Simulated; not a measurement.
Dispersion coefficients C6 (hartree bohr^6) between ground-configuration atoms and ions, from the Casimir-Polder integral (3/pi) of alpha_A(iw) alpha_B(iw). All-electron calculation, scalar-relativistic Kohn-Sham, LDA (Slater exchange, Perdew-Wang correlation), spin-polarised, spherical densities, finite nucleus; open shells are filled with parallel spins first (spin-orbit coupling, left out, can overturn this in heavy ions); Fermi nuclear charge, rms radius of each element as measured or else 0.836 A^(1/3) + 0.57 fm. Program: a radial shooting solver on a logarithmic mesh with Libxc functionals. Response by self-consistent Sternheimer equations with the Hartree and adiabatic LDA kernel, the relativistic mass of each level held fixed and spin-orbit coupling left out. For heavy and open-shell atoms this level of theory can miss by tens of per cent.

C6     Eu2+     W+     In
Eu2+  53.95
W+    115.1  285.1
In    164.5  443.4  733.2

Static polarisabilities (bohr^3): Eu2+ ([Xe] 4f7) 9.698, W+ ([Xe] 4f14 5d4 6s1) 33.44, In ([Kr] 4d10 5s2 5p1) 73.22. The combination rule 2 Ca Cb / ((alpha_b/alpha_a) Ca + (alpha_a/alpha_b) Cb) gives 114.5 for W+-Eu2+, against 115.1 from the integral.

Time and hardware: 3 timed runs behind this took 1.2 to 1.6 s of wall time each, on one thread (processor not recorded).
